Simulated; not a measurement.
Numerical settings for neutral thorium, [Rn] 6d2 7s2. Method: Dirac Kohn-Sham, PBE, spin-unpolarised, spherical densities, point nucleus; open shells are shared between the two j in proportion to 2j + 1; computed with a radial shooting solver on a logarithmic mesh with Libxc functionals. The defaults (mesh step 0.008 in ln r, mesh end at 40 bohr or more with all orbitals vanishing there, Anderson mixing 0.5 over 9 steps, residual threshold near 1e-9 with the energy settled to 1e-9 hartree or 1e-11 of itself, here a cap of 79 iterations) give E = -26536.523 hartree and 6d5/2 at -2.878 eV in 15 iterations. Run on one thread of a shared host, so times are rough (Arm Neoverse V2): 0.2 s of CPU time, 0.2 s wall, 15 iterations on 2728 mesh points. Changes against that run (0 stands for a change within the tolerance of the run):

setting                    iterations         converged  E (mhartree)  e(6d5/2) (meV)  CPU (s)
mesh step in ln r 0.005            15               yes             0               0     0.32
mesh step in ln r 0.05             15               yes        +0.366         -0.0178     0.04
mesh step in ln r 0.012            15               yes             0               0     0.14
mesh end (bohr) 1                  14  level above zero     +6.19e+05       +1.31e+06     0.17
mesh end (bohr) 20                 15               yes             0         +0.0158     0.19
residual threshold 1e-05           10               yes             0         -0.0126     0.16
residual threshold 1e-16           79                no             0               0     0.52
mixing 0.01                        24               yes             0               0     0.32
linear mixing, mixing 1            79                no     +4.18e+05       -9.04e+05      3.2
linear mixing, mixing 0.2          79                no             0               0     0.77
mixing history 3                   16               yes             0               0     0.21
iteration cap 8                     8                no             0         +0.0823     0.13

Settled on a wrong energy, with an occupied level pushed above zero by the early mesh end: mesh end (bohr) 1 (+619 hartree). Apart from these: no run marked as converged misses the energy by more than 1 mhartree. A mesh that ends early acts as a hard wall.
